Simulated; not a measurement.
Input for Ga2(mu-H)2(F)4 (F₄Ga₂H₂), SMILES [F][GaH][F].[F][GaH][F] (of the two monomers; the molecule is their bridged dimer), neutral, multiplicity 1, PBE-D3(BJ)/def2-SVP.

Input:
```yaml
crystal:
  periodic: [false, false, false]
  atoms:
    - {symbol: Ga, position_ang: [-0.42237711, 1.42421344, 0.00000000]}
    - {symbol: Ga, position_ang: [0.42237711, -1.42421344, 0.00000000]}
    - {symbol: H, position_ang: [1.89418959, -1.86208479, 0.00000000]}
    - {symbol: F, position_ang: [1.02447106, 2.40507324, 0.00000000]}
    - {symbol: F, position_ang: [0.00000000, 0.00000000, 1.23393579]}
    - {symbol: H, position_ang: [-1.89418959, 1.86208479, 0.00000000]}
    - {symbol: F, position_ang: [0.00000000, 0.00000000, -1.23393579]}
    - {symbol: F, position_ang: [-1.02447106, -2.40507324, 0.00000000]}
basis:
  gaussian:
    orbitals: def2-SVP
hamiltonian:
  xc: pbe
  dispersion: d3bj
relax: {f_tol: 0.002, max_steps: 200}
```

Output:

```
WARN dft: RAYON_NUM_THREADS=2 ignored (pool sized by the plan → 2); use --threads N
Functional definition: PBE
integrals: 0.09 GiB planned
1418 factors; their error is unknown
mean field: 0.43 GiB planned
mean field evaluation 1: about -115605.6032 eV, gradient 7.6e1 eV
mean field evaluation 2: about -115559.7016 eV, gradient 1.9e2 eV
mean field evaluation 4: about -115613.6423 eV, gradient 1.0e1 eV
mean field evaluation 8: about -115613.7991 eV, gradient 2.2e-1 eV
mean field evaluation 16: about -115613.7211 eV, gradient 4.4e-5 eV
mean field -115613.72114422 eV, -4248.7258862555 hartree, gradient 9.5e-6 eV, S^2 0.000000; 0 other end points of the search recorded, 0 dependent functions left out
the calculation of the forces begins
reference -115613.72119425 eV, -4248.7258880938 hartree; 50, 50 occupied and 80, 80 virtual orbitals, 1418 factors
relax step   1: F+E_penalty+E_count = -115613.85374795 eV  Δ(F+E_penalty+E_count) = +0.000e0 eV  max|allowed force component| = 3.675e-1 eV/Å  Δτ_max = 0.0000 Å  (28 SCF iters, accepted)
these checks for a lower state are left out or cut short: starts, cluster_reference, orbital_swaps, neighbouring_geometries, increment
integrals: 0.09 GiB planned
1418 factors; their error is unknown
mean field: 0.43 GiB planned
mean field -115613.73331231 eV, -4248.7263334242 hartree, gradient 3.2e-5 eV, S^2 0.000000; 0 other end points of the search recorded, 0 dependent functions left out
the calculation of the forces begins
reference -115613.73336235 eV, -4248.7263352633 hartree; 50, 50 occupied and 80, 80 virtual orbitals, 1418 factors
relax step   2: F+E_penalty+E_count = -115613.86546498 eV  Δ(F+E_penalty+E_count) = -1.172e-2 eV  max|allowed force component| = 1.517e-1 eV/Å  Δτ_max = 0.0125 Å  (27 SCF iters, accepted)
these checks for a lower state are left out or cut short: starts, cluster_reference, orbital_swaps, neighbouring_geometries, increment
integrals: 0.09 GiB planned
1418 factors; their error is unknown
mean field: 0.43 GiB planned
mean field -115613.73678970 eV, -4248.7264612161 hartree, gradient 3.3e-5 eV, S^2 0.000000; 0 other end points of the search recorded, 0 dependent functions left out
the calculation of the forces begins
reference -115613.73683982 eV, -4248.7264630578 hartree; 50, 50 occupied and 80, 80 virtual orbitals, 1418 factors
relax step   3: F+E_penalty+E_count = -115613.86841967 eV  Δ(F+E_penalty+E_count) = -2.955e-3 eV  max|allowed force component| = 1.159e-2 eV/Å  Δτ_max = 0.0119 Å  (27 SCF iters, accepted)
these checks for a lower state are left out or cut short: starts, cluster_reference, orbital_swaps, neighbouring_geometries, increment
integrals: 0.09 GiB planned
1418 factors; their error is unknown
mean field: 0.43 GiB planned
mean field evaluation 32: about -115613.7368 eV, gradient 1.4e-1 eV
mean field -115613.73677606 eV, -4248.7264607147 hartree, gradient 4.3e-5 eV, S^2 0.000000; 0 other end points of the search recorded, 0 dependent functions left out
the calculation of the forces begins
reference -115613.73682616 eV, -4248.7264625561 hartree; 50, 50 occupied and 80, 80 virtual orbitals, 1418 factors
relax step   4: F+E_penalty+E_count = -115613.86844820 eV  Δ(F+E_penalty+E_count) = -2.853e-5 eV  max|allowed force component| = 4.451e-3 eV/Å  Δτ_max = 0.0019 Å  (20 SCF iters, accepted)
these checks for a lower state are left out or cut short: starts, cluster_reference, orbital_swaps, neighbouring_geometries, increment
integrals: 0.09 GiB planned
1418 factors; their error is unknown
mean field: 0.43 GiB planned
mean field -115613.73677714 eV, -4248.7264607546 hartree, gradient 1.1e-5 eV, S^2 0.000000; 0 other end points of the search recorded, 0 dependent functions left out
the calculation of the forces begins
reference -115613.73682725 eV, -4248.7264625960 hartree; 50, 50 occupied and 80, 80 virtual orbitals, 1418 factors
relax step   5: F+E_penalty+E_count = -115613.86845048 eV  Δ(F+E_penalty+E_count) = -2.273e-6 eV  max|allowed force component| = 1.419e-3 eV/Å  Δτ_max = 0.0003 Å  (20 SCF iters, accepted)
integrals: 0.09 GiB planned
1418 factors; their error is unknown
mean field: 0.43 GiB planned
mean field -115613.73677714 eV, -4248.7264607546 hartree, gradient 1.1e-5 eV, S^2 0.000000; 1 other end points of the search recorded, 0 dependent functions left out
the calculation of the forces begins
reference -115613.73682725 eV, -4248.7264625960 hartree; 50, 50 occupied and 80, 80 virtual orbitals, 1418 factors
Total energy: -115613.86850058 eV, -4248.7313015017 hartree
Atom 0 at    -0.422454     1.432865    -0.000000 Å, force     0.000289     0.001419    -0.000000 eV/Å
Atom 1 at     0.422454    -1.432865     0.000000 Å, force    -0.000289    -0.001419     0.000000 eV/Å
Atom 2 at     1.904448    -1.873836    -0.000000 Å, force     0.000159     0.000632    -0.000000 eV/Å
Atom 3 at     1.030088     2.424917    -0.000000 Å, force     0.000004    -0.000466    -0.000000 eV/Å
Atom 4 at     0.000000     0.000000     1.252037 Å, force    -0.000000     0.000000     0.000078 eV/Å
Atom 5 at    -1.904448     1.873836    -0.000000 Å, force    -0.000159    -0.000632    -0.000000 eV/Å
Atom 6 at     0.000000    -0.000000    -1.252037 Å, force    -0.000000     0.000000    -0.000078 eV/Å
Atom 7 at    -1.030088    -2.424917    -0.000000 Å, force    -0.000004     0.000466    -0.000000 eV/Å
Dipole moment:     0.000000    -0.000000    -0.000000 e Å
```

The run converged.

Cost: very roughly 22 core-seconds.
